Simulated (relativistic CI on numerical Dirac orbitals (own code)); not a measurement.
Es38+: computed level list

Method of calculation: Dirac-Coulomb-Breit CI, orbitals from a KLI potential per configuration, a model potential for QED, unscaled Slater integrals (own radial code, finite nucleus).

CI space (outside the closed core [Kr]): 4d¹⁰4f¹⁴5s, 4d¹⁰4f¹⁴5p, 4d¹⁰4f¹⁴5d, 4d¹⁰4f¹³5s², 4d¹⁰4f¹⁴5f, 4d¹⁰4f¹²5s5p², 4d¹⁰4f¹³5s5p, 4d¹⁰4f¹⁴5g, 4d¹⁰4f¹³5p², 4d¹⁰4f¹²5s²5p, 4d¹⁰4f¹²5s5d², 4d¹⁰4f¹³5p5d, 4d¹⁰4f¹³5s5d, 4d¹⁰4f¹⁴6s, 4d¹⁰4f¹²5s²5d, 4d⁹4f¹⁴5s². Levels of other configurations are missing.

The lowest level is 4d¹⁰4f¹⁴5s ²S1/2, with 100 % of that term; Hund's rules for 4d¹⁰4f¹⁴5s give ²S with J = 1/2, in agreement.

```csv
No.,Configuration,Term,J,E (eV),%,Next component (%),jj configuration (%)
1,4d¹⁰4f¹⁴5s,²S,1/2,0.000,100,,5s (100)
2,4d¹⁰4f¹⁴5p,²P°,1/2,83.851,100,,5p1/2 (100)
3,4d¹⁰4f¹⁴5p,²P°,3/2,204.711,100,,5p3/2 (100)
4,4d¹⁰4f¹³5s²,²F°,7/2,239.711,100,,4f7/2^7 (100)
5,4d¹⁰4f¹³5s²,²F°,5/2,257.776,100,,4f5/2^5 4f7/2^8 (100)
6,4d¹⁰4f¹³5s5p,⁴D,7/2,313.754,33,26 ⁴F,4f7/2^7 5s 5p1/2 (100)
7,4d¹⁰4f¹³5s5p,²G,7/2,319.734,34,27 ⁴D,4f7/2^7 5s 5p1/2 (99)
8,4d¹⁰4f¹³5s5p,²G,9/2,319.853,40,34 ⁴G,4f7/2^7 5s 5p1/2 (99)
9,4d¹⁰4f¹³5s5p,²D,5/2,320.240,37,25 ²F,4f7/2^7 5s 5p1/2 (99)
10,4d¹⁰4f¹³5s5p,⁴G,5/2,332.060,56,16 ²F,4f5/2^5 4f7/2^8 5s 5p1/2 (100)
11,4d¹⁰4f¹⁴5d,²D,3/2,333.136,96,2 4d¹⁰4f¹³5s5p ⁴F,5d3/2 (96)
12,4d¹⁰4f¹³5s5p,²G,7/2,338.161,42,31 ⁴G,4f5/2^5 4f7/2^8 5s 5p1/2 (99)
13,4d¹⁰4f¹³5s5p,²D,5/2,338.339,30,25 ²F,4f5/2^5 4f7/2^8 5s 5p1/2 (99)
14,4d¹⁰4f¹³5s5p,⁴F,3/2,339.171,45,38 ²D,4f5/2^5 4f7/2^8 5s 5p1/2 (95)
15,4d¹⁰4f¹⁴5d,²D,5/2,355.604,100,,5d5/2 (100)
16,4f¹³5p²(1S),²F°,7/2,408.764,37,18 ⁴F°,4f7/2^7 5p1/2^2 (99)
17,4f¹³5p²(1S),²F°,5/2,427.412,41,29 ⁴G°,4f5/2^5 4f7/2^8 5p1/2^2 (99)
18,4d¹⁰4f¹³5s5p,⁴G,11/2,435.228,100,,4f7/2^7 5s 5p3/2 (100)
19,4d¹⁰4f¹³5s5p,²D,3/2,436.894,72,26 ⁴D,4f7/2^7 5s 5p3/2 (99)
20,4d¹⁰4f¹³5s5p,⁴D,5/2,437.499,39,30 ²F,4f7/2^7 5s 5p3/2 (99)
21,4d¹⁰4f¹³5s5p,²F,7/2,438.445,34,29 ⁴F,4f7/2^7 5s 5p3/2 (100)
22,4d¹⁰4f¹³5s5p,⁴F,9/2,438.585,56,26 ²G,4f7/2^7 5s 5p3/2 (100)
23,4d¹⁰4f¹³5s5p,²D,5/2,448.193,69,20 ²F,4f7/2^7 5s 5p3/2 (98)
24,4d¹⁰4f¹³5s5p,²G,9/2,448.803,71,16 ⁴G,4f7/2^7 5s 5p3/2 (98)
25,4d¹⁰4f¹³5s5p,²F,7/2,451.160,70,15 ²G,4f7/2^7 5s 5p3/2 (99)
26,4d¹⁰4f¹³5s5p,⁴D,1/2,451.852,100,,4f5/2^5 4f7/2^8 5s 5p3/2 (100)
27,4d¹⁰4f¹³5s5p,⁴D,3/2,453.895,60,26 ⁴F,4f5/2^5 4f7/2^8 5s 5p3/2 (99)
28,4d¹⁰4f¹³5s5p,²G,9/2,454.971,63,32 ⁴G,4f5/2^5 4f7/2^8 5s 5p3/2 (98)
29,4d¹⁰4f¹³5s5p,⁴F,5/2,456.239,50,19 ⁴D,4f5/2^5 4f7/2^8 5s 5p3/2 (99)
30,4d¹⁰4f¹³5s5p,⁴F,7/2,456.700,31,28 ⁴G,4f5/2^5 4f7/2^8 5s 5p3/2 (100)
31,4d¹⁰4f¹³5s5p,²D,3/2,465.826,73,25 ⁴F,4f5/2^5 4f7/2^8 5s 5p3/2 (99)
32,4d¹⁰4f¹³5s5p,²G,7/2,467.230,70,17 ²F,4f5/2^5 4f7/2^8 5s 5p3/2 (99)
33,4d¹⁰4f¹³5s5p,²F,5/2,469.114,71,12 ⁴G,4f5/2^5 4f7/2^8 5s 5p3/2 (99)
34,4d¹⁰4f¹⁴5f,²F°,5/2,512.536,100,,5f5/2 (100)
35,4d¹⁰4f¹⁴5f,²F°,7/2,518.290,100,,5f7/2 (100)
36,4f¹³5p²(3P),⁴F°,9/2,524.586,55,30 ⁴G°,4f7/2^7 5p1/2 5p3/2 (100)
37,4f¹³5p²(3P),²F°,5/2,525.819,48,29 ⁴F°,4f7/2^7 5p1/2 5p3/2 (99)
38,4f¹³5p²(1D),²H°,11/2,526.170,65,32 ⁴G°,4f7/2^7 5p1/2 5p3/2 (97)
39,4f¹³5p²(1D),²P°,3/2,526.198,59,27 ²D°,4f7/2^7 5p1/2 5p3/2 (96)
40,4f¹³5p²(1D),²D°,5/2,527.384,69,20 ⁴D°,4f7/2^7 5p1/2 5p3/2 (97)
41,4f¹³5p²(3P),²G°,7/2,527.448,42,21 ⁴D°,4f7/2^7 5p1/2 5p3/2 (99)
42,4f¹³5p²(1D),²F°,7/2,528.717,54,34 ⁴D°,4f7/2^7 5p1/2 5p3/2 (97)
43,4f¹³5p²(1D),²G°,9/2,529.507,69,20 ⁴G°,4f7/2^7 5p1/2 5p3/2 (97)
44,4f¹³5p²(3P),⁴F°,3/2,541.464,75,20 ²D°,4f5/2^5 4f7/2^8 5p1/2 5p3/2 (99)
45,4f¹³5p²(1D),²P°,1/2,543.753,66,31 ⁴D°,4f5/2^5 4f7/2^8 5p1/2 5p3/2 (96)
```

Energies count from the lowest computed level; ° marks odd parity. Percentages are summed over parent terms; the parents shown are those of the largest component, closed shells are left out there. Filled j subshells are mostly left out of the jj labels.

The mean weight of the leading LS term, summed over parents, in these 45 levels is 65 %, and that of the leading jj configuration (from the same eigenvectors) 99 %, so jj coupling describes them better and the LS labels are nominal.

At this charge energies of transitions that change n are usually good to better than 1 %, and those within a shell (Δn = 0) to a few per cent.

LS names give the leading component of a level, which can be under half, so a name can repeat, a term be missing and a line seem to break the LS rules.

Time and hardware: the run behind this took 1.3 s of wall time on one thread (processor not recorded).
